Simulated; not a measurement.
I III, 51 electrons, occupied as [Kr] 4d10 5s2 5p3. Calculated with a radial shooting solver on a logarithmic mesh with Libxc functionals: scalar-relativistic Kohn-Sham, r2SCAN, spin-polarised, spherical densities, finite nucleus; open shells are filled with parallel spins first (spin-orbit coupling, left out, can overturn this in heavy ions); meta-GGA in the generalised Kohn-Sham scheme; Fermi nuclear charge, rms radius 4.75 fm.

Local quantities along the radius. ELF = 1/(1 + alpha^2) is the electron localisation function; alpha = (tau - tau_W)/tau_unif compares the Pauli kinetic energy density with that of the uniform gas (summed over spins); r v_xc is r times the local exchange-correlation potential of spin up (hartree bohr, multiplicative part alone); s = |grad rho|/(2 (3 pi^2)^(1/3) rho^(4/3)) is the reduced gradient. tau is taken from the large components.

| r (bohr) | ELF | alpha | r v_xc | s |
|---|---|---|---|---|
| 0.001977 | 0.999 | 0.02472 | -0.1516 | 0.5964 |
| 0.002658 | 0.999 | 0.02673 | -0.1841 | 0.5530 |
| 0.003574 | 0.999 | 0.03025 | -0.2256 | 0.5272 |
| 0.004805 | 0.999 | 0.03624 | -0.2768 | 0.5171 |
| 0.00646 | 0.998 | 0.04662 | -0.3382 | 0.5222 |
| 0.008616 | 0.996 | 0.06498 | -0.4069 | 0.5426 |
| 0.01158 | 0.990 | 0.1024 | -0.4853 | 0.5817 |
| 0.01558 | 0.967 | 0.1854 | -0.5708 | 0.6399 |
| 0.02094 | 0.870 | 0.3872 | -0.6527 | 0.7060 |
| 0.02815 | 0.578 | 0.8540 | -0.6035 | 0.7204 |
| 0.03785 | 0.329 | 1.429 | -0.6193 | 0.5582 |
| 0.05089 | 0.411 | 1.196 | -0.7381 | 0.3214 |
| 0.06788 | 0.673 | 0.6971 | -0.9806 | 0.2980 |
| 0.09126 | 0.745 | 0.5855 | -1.077 | 0.4239 |
| 0.1227 | 0.499 | 1.003 | -1.012 | 0.5205 |
| 0.165 | 0.330 | 1.425 | -0.9500 | 0.3149 |
| 0.2218 | 0.636 | 0.7560 | -1.391 | 0.2354 |
| 0.2982 | 0.759 | 0.5642 | -1.430 | 0.4644 |
| 0.4009 | 0.362 | 1.327 | -1.008 | 0.7175 |
| 0.5347 | 0.278 | 1.613 | -1.053 | 0.2419 |
| 0.7189 | 0.752 | 0.5738 | -1.519 | 0.3052 |
| 0.9665 | 0.664 | 0.7106 | -1.381 | 0.6245 |
| 1.299 | 0.313 | 1.482 | -1.085 | 0.8214 |
| 1.747 | 0.485 | 1.031 | -1.170 | 0.6803 |
| 2.349 | 0.802 | 0.4970 | -1.160 | 1.008 |
| 3.158 | 0.675 | 0.6935 | -0.8874 | 2.117 |
| 4.212 | 0.168 | 2.222 | 0.02461 | 5.489 |
| 5.663 | 0.004 | 15.68 | -0.1160 | 20.08 |

On this mesh the ELF has minima near r = 0.044, 0.16, 0.46, 1.5 bohr, which separate the shells, and maxima near 0.079 (0.74), 0.30 (0.76), 0.84 (0.76), 2.3 (0.80).

Timing: the calculation behind this took 0.3 s of wall time on one thread (processor not recorded).
